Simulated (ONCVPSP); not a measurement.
## Pseudopotentials across the periodic table

Generated with ld1.x 7.5 (TM, RRKJ, ultrasoft, PAW), atompaw 4.2 or ONCVPSP 4.0.1. The cutoff is in Ry: for ld1.x and atompaw files where the sum of valence levels is converged to 10 mRy in a Bessel basis, for ONCV files where the hardest occupied wave has 1 mHa per electron of residual kinetic energy. The error is the largest all-electron minus pseudo excitation energy over each file’s own four to seven test configurations (ionisations up to +4, promotions, holes and added fractions of an electron), all of which were solved. The labels leave out finer settings (local radius, basis sizes, second energies), which also bear on the numbers. Spin-polarised tests are not counted. The rows are a selection from randomly drawn settings: files with unsolved tests, undetermined cutoffs or missed reference levels are left out.

A true bound ghost makes a file unfit for plane-wave use even where its test errors are small: the radial tests pick states by their node count and pass the ghost by.

| element | potential | cutoff (Ry) | largest error (meV) | bound ghosts |
| --- | --- | --- | --- | --- |
| Cr | ONCV, PBE, fully relativistic, rc 1.10/1.50/1.90 (spd), local smoothed, core correction yes, reference 3s2 3p6 3d3, qcut 10.9/10/9.3, projectors 2/1/2 | 84 | +283 | none |
| Br | ONCV, revPBE, scalar-relativistic, rc 1.45/1.60/1.10 (spd), local smoothed, core correction yes, reference 3d10 4s2 4p3, qcut 5.3/5.1/11.8, projectors 2/2/1 | 192 | -5.4 | s |
| Te | ONCV, PBEsol, scalar-relativistic, rc 1.85/2.00 (sp), local smoothed, core correction yes, reference 5s2 5p3.5, qcut 3.8/3.6, projectors 2/2 | 15 | -24 | none |
| Cs | ONCV, PBE, fully relativistic, rc 3.10/3.45/3.60 (spd), local smoothed, core correction yes, reference 5s2 5p6 6s1, qcut 3.9/3.5/2.4, projectors 2/2/3 | 8 | -186 | none |
| Ir | ONCV, PW91, scalar-relativistic, rc 1.55/1.65/1.45/0.80 (spdf), local smoothed, core correction yes, reference 4f14 5s2 5p6 5d7 6s2, qcut 6.5/7.4/6.9/19.5, projectors 2/2/2/1 | 365 | -392 | s, p |
| Fr | ONCV, LDA (Perdew-Wang 92), scalar-relativistic, rc 2.90/3.25/2.50 (spd), local smoothed, core correction yes, reference 6s2 6p6 7s1, qcut 5.3/3.4/4.5, projectors 2/2/1 | 15 | -53 | none |

Fill in the row for Cm: ONCV, PBE, scalar-relativistic, rc 2.20/2.05/3.45/1.20 (spdf), local smoothed, core correction yes, reference 5f7 6s2 6p6 6d1 7s1, qcut 6.8/7.7/5.1/10.7, projectors 2/2/2/2.

cutoff 108 Ry, largest error -93 meV, bound ghosts: s, p.

Fill in the row for N: ONCV, revPBE, non-relativistic, rc 0.95/2.25 (sp), local smoothed, core correction no, reference 2s2 2p3, qcut 8.4/6.8, projectors 2/2.

cutoff 60 Ry, largest error +1842 meV, bound ghosts: none.

Fill in the row for Ag: ONCV, PBE, scalar-relativistic, rc 1.35/1.65/1.10 (spd), local smoothed, core correction yes, reference 4s2 4p6 4d10 5s1, qcut 10.7/9.8/7.8, projectors 2/2/1.

cutoff 74 Ry, largest error +1.8 meV, bound ghosts: none.

Timing: 9 timed runs behind this took 2.8 to 7.7 s of wall time each (median 5 s), on one thread (processor not recorded).
